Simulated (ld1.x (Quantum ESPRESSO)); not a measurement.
# Building the TM potential for Ta (Z = 73) (PBEsol, scalar-relativistic).

ld1.x (Quantum ESPRESSO) 7.5 input, shortened:

```
&input
   title='Ta', zed=73., rel=1, dft='PBESOL', iswitch=3,
   config='[Xe] 4f14 5d3 6s2 6p0'
 /
 &inputp
   pseudotype=2, tm=.true., lloc=1,
   nlcc=.false.
 /
3
6S  1  0   2.00   0.00  2.55  2.55  0.0
5D  3  2   3.00   0.00  2.25  2.25  0.0
6P  2  1   0.00   0.00  3.60  3.60  0.0
 &test
   configts(1)='5d3 6s2 6p0'
 /
```

All-electron outer shells of the reference configuration (PBEsol, scalar-relativistic, ld1.x):

```
shell  level (eV)  outermost node (bohr)  outermost maximum (bohr)
   5p      -39.42                   0.58                      1.13
   4f      -24.73                      –                      0.44
   6s       -5.47                   1.32                      2.78
   5d       -3.62                   0.65                      1.58
   6p       -1.36                   1.59                      3.85
```

**Question.** Estimate the cutoffs (Ry, on a coarse ladder) from which the occupation-weighted sum of valence levels, in a spherical-Bessel basis at the reference potential, stays within 10 and 1 mRy of its value at 400 Ry.

**Answer.** 25 Ry and 35 Ry.

**Question.** What does a ghost test show?

**Answer.** No extra level below or beside the all-electron valence levels (s, d, p, f tested).

**Question.** Which valence shell sets the plane-wave cutoff?

**Answer.** 5d: its level needs 30 Ry to come within 1 mRy, against 15 Ry for 6s.

**Question.** Tests: 5d3 6s1 6p0; 5d3 6s0 6p0; 5d2 6s0 6p0; 5d1 6s0 6p0; 5d3.5 6s1.5 6p0; 5d3 6s1.5 6p0; 5d2 6s2 6p0. Which has the largest error in its energy relative to the reference configuration, and how large is it?

**Answer.** 5d2 6s0 6p0, with -123 meV (all-electron minus pseudo) on +47.09 eV.

Cost: the calculation behind this needed 3.6 s of wall time on one thread (processor not recorded).
